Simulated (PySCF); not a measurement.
**`[O+]#[C-]->[Cu][N]=C=S`, C₂CuNOS**

Cartesian coordinates in Å; atom numbers follow the order of the lines, from 1:
```xyz
6

Cu    0.006    0.010    0.749
C     0.006    0.002    2.512
O    -0.009   -0.006    3.649
N    -0.003    0.007   -0.992
C    -0.002   -0.002   -2.179
S     0.002   -0.010   -3.739
```

The calculation used GIAO X3LYP/def2-SVP (def2-TZVP on Cu) magnetisability, rotational g tensor and spin-rotation constants, non-relativistic, gas phase (PySCF 2.14.0). Geometry: GFN2-xTB.

What are the magnetisability and the molar susceptibility?

Isotropic -1138 × 10⁻³⁰ J/T², or -68.5 × 10⁻⁶ cm³/mol; principal values -1362, -1026, -1026 × 10⁻³⁰ J/T², anisotropy 336 × 10⁻³⁰ J/T² (root of half the summed squared differences of the principal values). The susceptibility is in cgs units.

Split it along the inertial axes a, b, c into diamagnetic and paramagnetic parts about the centre of mass, with the quadrupole moment.


```
axis  χ (10⁻⁶ cm³/mol)  diamagnetic (10⁻⁶ cm³/mol)  paramagnetic (10⁻⁶ cm³/mol)  summed x² of all electrons (Å²)  quadrupole Θ (D Å)
   a             -82.0                       -82.1                          0.0                            428.0               -5.71
   b             -61.8                     -1856.7                       1794.9                              9.7               +2.85
   c             -61.8                     -1856.7                       1794.9                              9.7               +2.85
```
Anisotropies 2χaa − χbb − χcc = -40.5 and 2χbb − χaa − χcc = +20.3 × 10⁻⁶ cm³/mol. Θ is traceless in Buckingham's convention.

And the rotational g tensor?


| axis | rotational constant (GHz) | g | nuclear part | electronic part |
| --- | --- | --- | --- | --- |
| b | 0.6032 | -0.0072 | 0.5014 | -0.5086 |
| c | 0.6032 | -0.0072 | 0.5014 | -0.5086 |

Linear; isotopes 12C, 63Cu, 14N, 16O, 32S; no vibrational averaging.

Timing: the PySCF run behind this (6 atoms in its input) took 14 s of wall time on one thread of Arm Neoverse V2, with a peak memory of 1.1 GiB. The host was shared, so the time is rough.
